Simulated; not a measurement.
The multiplicity was assumed; other spin states weren't computed. def2 core potentials replace the inner electrons of Mo.

Species: C5H13MoNO2 with the pieces (SMILES) C=C, C[O-] (charge 0, multiplicity 1).

Computed with r2SCAN-D4/def2-SVP. No frequencies were computed at this level.

Input:
```yaml
crystal:
  periodic: [false, false, false]
  atoms:
    - { symbol: Mo, position_ang: [0.698658, 0.08977, 0.971414] }
    - { symbol: C, position_ang: [2.26894, -0.103415, -0.146621] }
    - { symbol: H, position_ang: [3.307408, -0.2815, 0.121301] }
    - { symbol: H, position_ang: [2.18517, 0.06298, -1.226753] }
    - { symbol: N, position_ang: [1.416135, 0.029629, 2.541726] }
    - { symbol: H, position_ang: [1.817095, 0.051998, 3.472245] }
    - { symbol: O, position_ang: [-0.096621, 1.616883, 0.501791] }
    - { symbol: C, position_ang: [-0.49362, 2.926337, 0.31349] }
    - { symbol: H, position_ang: [-0.891554, 3.064315, -0.704775] }
    - { symbol: H, position_ang: [-1.277988, 3.202963, 1.034803] }
    - { symbol: H, position_ang: [0.364915, 3.603944, 0.451708] }
    - { symbol: O, position_ang: [-0.209247, -1.508686, 0.768132] }
    - { symbol: C, position_ang: [-0.136607, -2.84429, 0.416429] }
    - { symbol: H, position_ang: [-1.045735, -3.150891, -0.124421] }
    - { symbol: H, position_ang: [0.742645, -3.021479, -0.228811] }
    - { symbol: H, position_ang: [-0.041329, -3.470042, 1.318565] }
    - { symbol: C, position_ang: [-0.85588, -0.071632, -1.900844] }
    - { symbol: C, position_ang: [-1.992805, -0.013306, -1.228529] }
    - { symbol: H, position_ang: [-0.370672, -1.012885, -2.114125] }
    - { symbol: H, position_ang: [-0.396889, 0.811698, -2.322297] }
    - { symbol: H, position_ang: [-2.479348, -0.901586, -0.853368] }
    - { symbol: H, position_ang: [-2.512672, 0.919095, -1.06076] }
basis:
  gaussian: { orbitals: def2-svp }
hamiltonian:
  xc: r2scan
  dispersion: d4
relax:
  max_steps: 150
```

Output:

```
[...]
these checks for a lower state are left out or cut short: starts, cluster_reference, orbital_swaps, neighbouring_geometries, increment
2305 factors; their error is unknown
mean field -12823.74905300 eV, -471.2640854486 hartree, gradient 2.2e-5 eV, S^2 0.000000; 0 other end points of the search recorded, 0 dependent functions left out
reference -12823.74907602 eV, -471.2640862944 hartree; 40, 40 occupied and 168, 168 virtual orbitals, 2305 factors
relax step  22: F+E_penalty+E_count = -12823.92335202 eV  Δ(F+E_penalty+E_count) = +1.434e-3 eV  max|allowed force component| = 1.472e-1 eV/Å  Δτ_max = 0.0830 Å  (36 SCF iters, rejected (line search))
these checks for a lower state are left out or cut short: starts, cluster_reference, orbital_swaps, neighbouring_geometries, increment
2305 factors; their error is unknown
mean field -12823.75121696 eV, -471.2641649724 hartree, gradient 8.0e-6 eV, S^2 0.000000; 0 other end points of the search recorded, 0 dependent functions left out
reference -12823.75123994 eV, -471.2641658171 hartree; 40, 40 occupied and 168, 168 virtual orbitals, 2305 factors
relax step  23: F+E_penalty+E_count = -12823.92596190 eV  Δ(F+E_penalty+E_count) = -1.176e-3 eV  max|allowed force component| = 2.187e-2 eV/Å  Δτ_max = 0.0402 Å  (38 SCF iters, accepted)
these checks for a lower state are left out or cut short: starts, cluster_reference, orbital_swaps, neighbouring_geometries, increment
2305 factors; their error is unknown
mean field -12823.75166401 eV, -471.2641814011 hartree, gradient 1.1e-5 eV, S^2 0.000000; 0 other end points of the search recorded, 0 dependent functions left out
reference -12823.75168699 eV, -471.2641822457 hartree; 40, 40 occupied and 168, 168 virtual orbitals, 2305 factors
relax step  24: F+E_penalty+E_count = -12823.92652814 eV  Δ(F+E_penalty+E_count) = -5.662e-4 eV  max|allowed force component| = 5.010e-2 eV/Å  Δτ_max = 0.0679 Å  (37 SCF iters, accepted)
these checks for a lower state are left out or cut short: starts, cluster_reference, orbital_swaps, neighbouring_geometries, increment
2305 factors; their error is unknown
mean field evaluation 192: about -12823.7519 eV, gradient 2.7e-3 eV
mean field -12823.75194755 eV, -471.2641918212 hartree, gradient 9.7e-6 eV, S^2 0.000000; 0 other end points of the search recorded, 0 dependent functions left out
reference -12823.75197053 eV, -471.2641926655 hartree; 40, 40 occupied and 168, 168 virtual orbitals, 2305 factors
relax step  25: F+E_penalty+E_count = -12823.92693971 eV  Δ(F+E_penalty+E_count) = -4.116e-4 eV  max|allowed force component| = 3.300e-2 eV/Å  Δτ_max = 0.0246 Å  (38 SCF iters, accepted)
these checks for a lower state are left out or cut short: starts, cluster_reference, orbital_swaps, neighbouring_geometries, increment
2305 factors; their error is unknown
mean field -12823.75213958 eV, -471.2641988783 hartree, gradient 1.0e-5 eV, S^2 0.000000; 0 other end points of the search recorded, 0 dependent functions left out
reference -12823.75216254 eV, -471.2641997219 hartree; 40, 40 occupied and 168, 168 virtual orbitals, 2305 factors
relax step  26: F+E_penalty+E_count = -12823.92739851 eV  Δ(F+E_penalty+E_count) = -4.588e-4 eV  max|allowed force component| = 2.627e-2 eV/Å  Δτ_max = 0.0440 Å  (37 SCF iters, accepted)
these checks for a lower state are left out or cut short: starts, cluster_reference, orbital_swaps, neighbouring_geometries, increment
2305 factors; their error is unknown
mean field -12823.75200989 eV, -471.2641941122 hartree, gradient 1.1e-5 eV, S^2 0.000000; 0 other end points of the search recorded, 0 dependent functions left out
reference -12823.75203283 eV, -471.2641949550 hartree; 40, 40 occupied and 168, 168 virtual orbitals, 2305 factors
relax step  27: F+E_penalty+E_count = -12823.92747561 eV  Δ(F+E_penalty+E_count) = -7.710e-5 eV  max|allowed force component| = 4.546e-2 eV/Å  Δτ_max = 0.0508 Å  (37 SCF iters, accepted)
these checks for a lower state are left out or cut short: starts, cluster_reference, orbital_swaps, neighbouring_geometries, increment
2305 factors; their error is unknown
mean field -12823.75226752 eV, -471.2642035798 hartree, gradient 9.0e-6 eV, S^2 0.000000; 0 other end points of the search recorded, 0 dependent functions left out
reference -12823.75229045 eV, -471.2642044226 hartree; 40, 40 occupied and 168, 168 virtual orbitals, 2305 factors
relax step  28: F+E_penalty+E_count = -12823.92778818 eV  Δ(F+E_penalty+E_count) = -3.126e-4 eV  max|allowed force component| = 3.389e-2 eV/Å  Δτ_max = 0.0120 Å  (39 SCF iters, accepted)
these checks for a lower state are left out or cut short: starts, cluster_reference, orbital_swaps, neighbouring_geometries, increment
2305 factors; their error is unknown
mean field -12823.75249238 eV, -471.2642118435 hartree, gradient 1.0e-5 eV, S^2 0.000000; 0 other end points of the search recorded, 0 dependent functions left out
reference -12823.75251532 eV, -471.2642126864 hartree; 40, 40 occupied and 168, 168 virtual orbitals, 2305 factors
relax step  29: F+E_penalty+E_count = -12823.92785769 eV  Δ(F+E_penalty+E_count) = -6.951e-5 eV  max|allowed force component| = 3.230e-2 eV/Å  Δτ_max = 0.0136 Å  (39 SCF iters, accepted)
these checks for a lower state are left out or cut short: starts, cluster_reference, orbital_swaps, neighbouring_geometries, increment
2305 factors; their error is unknown
mean field evaluation 224: about -12823.8357 eV, gradient 1.4e-3 eV
mean field -12823.75263136 eV, -471.2642169506 hartree, gradient 9.3e-6 eV, S^2 0.000000; 0 other end points of the search recorded, 0 dependent functions left out
reference -12823.75265429 eV, -471.2642177935 hartree; 40, 40 occupied and 168, 168 virtual orbitals, 2305 factors
relax step  30: F+E_penalty+E_count = -12823.92805655 eV  Δ(F+E_penalty+E_count) = -1.989e-4 eV  max|allowed force component| = 1.967e-2 eV/Å  Δτ_max = 0.0139 Å  (39 SCF iters, accepted)
these checks for a lower state are left out or cut short: starts, cluster_reference, orbital_swaps, neighbouring_geometries, increment
2305 factors; their error is unknown
mean field -12823.75272402 eV, -471.2642203561 hartree, gradient 1.0e-5 eV, S^2 0.000000; 0 other end points of the search recorded, 0 dependent functions left out
reference -12823.75274695 eV, -471.2642211986 hartree; 40, 40 occupied and 168, 168 virtual orbitals, 2305 factors
relax step  31: F+E_penalty+E_count = -12823.92824408 eV  Δ(F+E_penalty+E_count) = -1.875e-4 eV  max|allowed force component| = 1.102e-2 eV/Å  Δτ_max = 0.0344 Å  (38 SCF iters, accepted)
these checks for a lower state are left out or cut short: starts, cluster_reference, orbital_swaps, neighbouring_geometries, increment
2305 factors; their error is unknown
mean field -12823.75279183 eV, -471.2642228480 hartree, gradient 1.1e-5 eV, S^2 0.000000; 0 other end points of the search recorded, 0 dependent functions left out
reference -12823.75281475 eV, -471.2642236902 hartree; 40, 40 occupied and 168, 168 virtual orbitals, 2305 factors
relax step  32: F+E_penalty+E_count = -12823.92832033 eV  Δ(F+E_penalty+E_count) = -7.625e-5 eV  max|allowed force component| = 3.943e-2 eV/Å  Δτ_max = 0.0599 Å  (37 SCF iters, accepted)
these checks for a lower state are left out or cut short: starts, cluster_reference, orbital_swaps, neighbouring_geometries, increment
2305 factors; their error is unknown
mean field -12823.75297605 eV, -471.2642296177 hartree, gradient 1.0e-5 eV, S^2 0.000000; 0 other end points of the search recorded, 0 dependent functions left out
reference -12823.75299897 eV, -471.2642304600 hartree; 40, 40 occupied and 168, 168 virtual orbitals, 2305 factors
relax step  33: F+E_penalty+E_count = -12823.92845431 eV  Δ(F+E_penalty+E_count) = -1.340e-4 eV  max|allowed force component| = 9.854e-3 eV/Å  Δτ_max = 0.0127 Å  (39 SCF iters, accepted)
these checks for a lower state are left out or cut short: starts, cluster_reference, orbital_swaps, neighbouring_geometries, increment
2305 factors; their error is unknown
mean field evaluation 256: about -12823.7531 eV, gradient 1.1e-5 eV
mean field -12823.75310959 eV, -471.2642345254 hartree, gradient 1.1e-5 eV, S^2 0.000000; 0 other end points of the search recorded, 0 dependent functions left out
reference -12823.75313251 eV, -471.2642353678 hartree; 40, 40 occupied and 168, 168 virtual orbitals, 2305 factors
relax step  34: F+E_penalty+E_count = -12823.92855819 eV  Δ(F+E_penalty+E_count) = -1.039e-4 eV  max|allowed force component| = 1.555e-2 eV/Å  Δτ_max = 0.0205 Å  (38 SCF iters, accepted)
these checks for a lower state are left out or cut short: starts, cluster_reference, orbital_swaps, neighbouring_geometries, increment
2305 factors; their error is unknown
mean field -12823.75317709 eV, -471.2642370059 hartree, gradient 2.5e-5 eV, S^2 0.000000; 0 other end points of the search recorded, 0 dependent functions left out
reference -12823.75320001 eV, -471.2642378483 hartree; 40, 40 occupied and 168, 168 virtual orbitals, 2305 factors
relax step  35: F+E_penalty+E_count = -12823.92844113 eV  Δ(F+E_penalty+E_count) = +1.171e-4 eV  max|allowed force component| = 3.448e-2 eV/Å  Δτ_max = 0.0763 Å  (35 SCF iters, rejected (line search))
these checks for a lower state are left out or cut short: starts, cluster_reference, orbital_swaps, neighbouring_geometries, increment
2305 factors; their error is unknown
mean field -12823.75325346 eV, -471.2642398124 hartree, gradient 1.2e-5 eV, S^2 0.000000; 0 other end points of the search recorded, 0 dependent functions left out
reference -12823.75327638 eV, -471.2642406547 hartree; 40, 40 occupied and 168, 168 virtual orbitals, 2305 factors
relax step  36: F+E_penalty+E_count = -12823.92866471 eV  Δ(F+E_penalty+E_count) = -1.065e-4 eV  max|allowed force component| = 9.344e-3 eV/Å  Δτ_max = 0.0379 Å  (38 SCF iters, accepted)
these checks for a lower state are left out or cut short: starts, cluster_reference, orbital_swaps, neighbouring_geometries, increment
2305 factors; their error is unknown
mean field -12823.75297324 eV, -471.2642295147 hartree, gradient 1.1e-5 eV, S^2 0.000000; 0 other end points of the search recorded, 0 dependent functions left out
reference -12823.75299616 eV, -471.2642303570 hartree; 40, 40 occupied and 168, 168 virtual orbitals, 2305 factors
relax step  37: F+E_penalty+E_count = -12823.92831314 eV  Δ(F+E_penalty+E_count) = +3.516e-4 eV  max|allowed force component| = 5.529e-2 eV/Å  Δτ_max = 0.0571 Å  (37 SCF iters, rejected (line search))
these checks for a lower state are left out or cut short: starts, cluster_reference, orbital_swaps, neighbouring_geometries, increment
2305 factors; their error is unknown
mean field -12823.75329758 eV, -471.2642414338 hartree, gradient 1.2e-5 eV, S^2 0.000000; 0 other end points of the search recorded, 0 dependent functions left out
reference -12823.75332050 eV, -471.2642422761 hartree; 40, 40 occupied and 168, 168 virtual orbitals, 2305 factors
relax step  38: F+E_penalty+E_count = -12823.92870562 eV  Δ(F+E_penalty+E_count) = -4.091e-5 eV  max|allowed force component| = 5.052e-3 eV/Å  Δτ_max = 0.0177 Å  (38 SCF iters, accepted)
2305 factors; their error is unknown
mean field evaluation 288: about -12796.7887 eV, gradient 1.1e2 eV
mean field -12823.75329758 eV, -471.2642414338 hartree, gradient 3.7e-5 eV, S^2 0.000000; 1 other end points of the search recorded, 0 dependent functions left out
reference -12823.75332050 eV, -471.2642422761 hartree; 40, 40 occupied and 168, 168 virtual orbitals, 2305 factors
Total energy: -12823.92872854 eV, -471.2706884026 hartree
Atom 0 at     0.671243     0.041157     1.379830 Å, force    -0.000034    -0.005052     0.000399 eV/Å
Atom 1 at     2.049927     0.153228     0.105414 Å, force    -0.000210    -0.000560     0.001424 eV/Å
Atom 2 at     3.141719     0.205049     0.185052 Å, force    -0.000136    -0.000347    -0.000786 eV/Å
Atom 3 at     1.636346     0.175084    -0.922429 Å, force    -0.000123     0.001031     0.000415 eV/Å
Atom 4 at     1.547882     0.023518     2.862290 Å, force     0.000145     0.001353    -0.001739 eV/Å
Atom 5 at     1.895433     0.018642     3.818616 Å, force    -0.001232     0.000157    -0.000514 eV/Å
Atom 6 at    -0.439444     1.545462     1.149736 Å, force    -0.000579     0.004643    -0.000778 eV/Å
Atom 7 at    -0.457257     2.747360     0.432511 Å, force     0.002758    -0.004292     0.000304 eV/Å
Atom 8 at    -1.503560     3.053244     0.255135 Å, force    -0.001098     0.000875    -0.000347 eV/Å
Atom 9 at     0.041879     3.548965     1.005786 Å, force    -0.000849    -0.000118    -0.000208 eV/Å
Atom 10 at     0.050946     2.644072    -0.544459 Å, force    -0.001195     0.000319     0.001576 eV/Å
Atom 11 at    -0.271999    -1.554747     1.020122 Å, force     0.005023    -0.002556    -0.002857 eV/Å
Atom 12 at    -0.095138    -2.766484     0.344340 Å, force    -0.001736     0.003940     0.003252 eV/Å
Atom 13 at    -1.047961    -3.072940    -0.124533 Å, force     0.000391     0.000114    -0.000162 eV/Å
Atom 14 at     0.677329    -2.680828    -0.443440 Å, force    -0.000440     0.000067     0.000640 eV/Å
Atom 15 at     0.213220    -3.563312     1.045019 Å, force    -0.000872     0.000650    -0.000932 eV/Å
Atom 16 at    -0.897645    -0.267186    -2.381783 Å, force     0.000043     0.000519     0.001841 eV/Å
Atom 17 at    -1.808930     0.094102    -1.474854 Å, force     0.000058     0.002976    -0.003136 eV/Å
Atom 18 at    -0.346397    -1.210231    -2.296400 Å, force    -0.002976     0.001563     0.000170 eV/Å
Atom 19 at    -0.664680     0.360472    -3.248979 Å, force     0.000660    -0.000966     0.000791 eV/Å
Atom 20 at    -2.032105    -0.530943    -0.604365 Å, force     0.001118    -0.000586     0.000179 eV/Å
Atom 21 at    -2.360809     1.036217    -1.562310 Å, force     0.001283    -0.003731     0.000469 eV/Å
Dipole moment:     0.026606     0.017481    -0.115533 e Å
```

Cost: very roughly 11 core-minutes.
